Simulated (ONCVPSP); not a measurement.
**Cutoff test, Ra, ONCV**

Ra, optimised norm-conserving Vanderbilt (ONCV), made with ONCVPSP 4.0.1 (PBE, scalar-relativistic). Core [Xe] 4f14 5d10, reference 6s2 6p6 7s2. Waves: 6s+7s: rc 2.25 bohr, ncon 4, nbas 7, qcut 4.9 1/bohr, 3 projectors, debl 0.7 Ha; 6p: rc 3.05 bohr, ncon 3, nbas 7, qcut 4.1 1/bohr, 2 projectors, debl 3.8 Ha; d scattering state at 0.03 Ha: rc 3.05 bohr, ncon 5, nbas 8, qcut 3.4 1/bohr, 2 projectors, debl 1 Ha; f scattering state at 0.02 Ha: rc 3.30 bohr, ncon 4, nbas 8, qcut 3.7 1/bohr, 1 projector. Local part: polynomial inside 2.00 bohr (lpopt 5, dvloc0 6 Ha). Core correction: polynomial model core, fcfact 0.3.

In the d channel the program set the typed energies aside and used 0.050, 1.050 Ha.

Question: For each optimised wave give the share of its norm inside rc, the residual kinetic energy above qcut (Ha) and the cutoffs (Ha) for errors of 10, 1, 0.1 and 0.01 mHa per electron.

Answer:

```csv
wave,norm inside rc,residual KE,10 mHa,1 mHa,0.1 mHa,0.01 mHa
6s,0.861,3.2e-05,7.4,9.5,11.3,21.2
7s,0.045,1.5e-05,5.6,8.5,10.6,12.4
s projector 3,0.076,5.8e-05,7.1,9.6,11.6,17.2
6p,0.902,7.1e-07,2.6,3.5,4.2,6.6
p projector 2,0.136,6.8e-05,6.1,7.2,8.8,22.4
d projector 1,0.082,1.8e-05,1.6,2.7,3.7,9.5
d projector 2,0.155,1.9e-04,3.0,4.0,7.4,19.1
f projector 1,0.000,6.3e-03,0.1,not reached,not reached,not reached
```

The occupied waves need 9.5 Ha and 11 Ha for 1 and 0.1 mHa. Rows with under 1 % of the norm inside rc give no meaningful cutoff.

The ONCVPSP run behind this needed 10 s (wall time) on one thread (processor not recorded).
